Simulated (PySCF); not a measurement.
Finite-field polarisability of As²⁺ (arsenic, charge +2)

[Ar] 3d10 4s2 4p1, 2P determinant. Calculation: PySCF 2.14, in def2-TZVPPD; the non-relativistic Hamiltonian (point nucleus). Frozen: [Ar] 3d10. Energy changes in a uniform field (μhartree):

| axis | F (au) | HF | MP2 | CCSD | CCSD(T) |
| --- | --- | --- | --- | --- | --- |
| x | 0.0042 | -100.920 | -98.453 | -97.435 | -97.361 |
| x | 0.0084 | -403.696 | -393.834 | -389.759 | -389.464 |
| y | 0.0042 | -99.233 | -97.224 | -96.297 | -96.263 |
| y | 0.0084 | -397.010 | -388.976 | -385.266 | -385.129 |

By symmetry the remaining axis equals x.

Problem. Derive α along x at CCSD(T) from the two fields.

Solution. With ΔE = −αF²/2 − γF⁴/24, α = −(16 ΔE(F) − ΔE(2F))/(6F²) = 11.04 bohr³.

Problem. And the mean polarisability at each level?

Solution. The components xx, yy, zz at CCSD(T) are 11.04, 10.91, 11.04, the third axis being equal by symmetry to one of the two computed. Means: HF 11.38, MP2 11.12, CCSD 11.00, CCSD(T) 11.00 bohr³.
